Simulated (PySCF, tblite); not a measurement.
Isomers of C6H11FSi, one GFN2-xTB conformer each. Single-point energies are computed at PBE0/pcSseg-1 (PySCF, gas phase, no added dispersion term), electronic only.

```
                  SMILES  GFN2-xTB relative energy (kJ/mol)
F[C@H]1C[Si@@H](C2CC2)C1                               85.5
    C[SiH2]C1=CCC[C@H]1F                                0.0
 C=C(F)[C@@H]1CCC[SiH2]1                               10.3
```

Conformers: `[F:1][C@H:2]1[CH2:3][Si@@H:4]([CH:5]2[CH2:6][CH2:7]2)[CH2:8]1` with C3–Si4–C5–C6 -170°, F1–C2–C3–Si4 137°, C2–C3–Si4–C5 -128°, Si4–C5–C6–C7 109°, C3–Si4–C8–C2 13°; `[CH3:1][SiH2:2][C:3]1=[CH:4][CH2:5][CH2:6][C@H:7]1[F:8]` with C1–Si2–C3–C4 -108°, C3–C4–C5–C6 -11°, C4–C5–C6–C7 17°, C5–C6–C7–F8 -139°, Si2–C3–C7–C6 -169°; `[CH2:1]=[C:2]([F:3])[C@@H:4]1[CH2:5][CH2:6][CH2:7][SiH2:8]1` with C1–C2–C4–C5 -124°, C2–C4–C5–C6 -163°, C4–C5–C6–C7 53°, C5–C6–C7–Si8 -37°, C6–C7–Si8–C4 12°.

Task: What does PBE0/pcSseg-1 give for the same structures?

Result: 
```json
{"SMILES": "C[SiH2]C1=CCC[C@H]1F", "PBE0/pcSseg-1 E (Eh)": "-624.03576", "PBE0/pcSseg-1 (kJ/mol)": "0.0", "GFN2-xTB (kJ/mol)": "0.0", "point group": "C1"}
{"SMILES": "C=C(F)[C@@H]1CCC[SiH2]1", "PBE0/pcSseg-1 E (Eh)": "-624.02646", "PBE0/pcSseg-1 (kJ/mol)": "24.4", "GFN2-xTB (kJ/mol)": "10.3", "point group": "C1"}
{"SMILES": "F[C@H]1C[Si@@H](C2CC2)C1", "PBE0/pcSseg-1 E (Eh)": "-624.00446", "PBE0/pcSseg-1 (kJ/mol)": "82.2", "GFN2-xTB (kJ/mol)": "85.5", "point group": "Cs"}
```

Both levels put the same isomer lowest; measured from each level's own lowest isomer, the values differ by up to 14.1 kJ/mol (C=C(F)[C@@H]1CCC[SiH2]1: 10.3 against 24.4). As drawn, the lowest has a C=C bond outside aromatic rings, which the highest lacks; the highest has a three-membered ring and a four-membered ring, which the lowest lacks.

Task: Which frontier levels, dipoles and rotational constants go with these structures?

Result: 
```
                  SMILES  HOMO (eV, PBE0/pcSseg-1)  LUMO (eV)  dipole (D)       A, B, C (MHz)
    C[SiH2]C1=CCC[C@H]1F                     -7.47      -0.24        1.82   2760, 1198, 943.7
 C=C(F)[C@@H]1CCC[SiH2]1                     -6.96       0.48        1.77    2978, 1180, 1050
F[C@H]1C[Si@@H](C2CC2)C1                     -7.87       0.79        2.38  4778, 807.3, 774.5
```

Task: What happens when harmonic zero-point energies from GFN2-xTB frequencies are added?

Result: 
| SMILES | ZPE (kJ/mol) | electronic (kJ/mol) | with ZPE (kJ/mol) |
| --- | --- | --- | --- |
| C[SiH2]C1=CCC[C@H]1F | 393.1 | 0.0 | 0.0 |
| C=C(F)[C@@H]1CCC[SiH2]1 | 397.2 | 24.4 | 28.5 |
| F[C@H]1C[Si@@H](C2CC2)C1 | 402.6 | 82.2 | 91.6 |

The zero-point energies span 9.5 kJ/mol. The order is unchanged.

Wall times with 19 atoms in the input: PBE0/pcSseg-1 NMR shielding in PySCF (3 runs), 35 to 83 s each. They ran on one thread of various Arm Neoverse and Intel Xeon processors. Each time covers all that its run computed. The hosts were shared with other jobs.
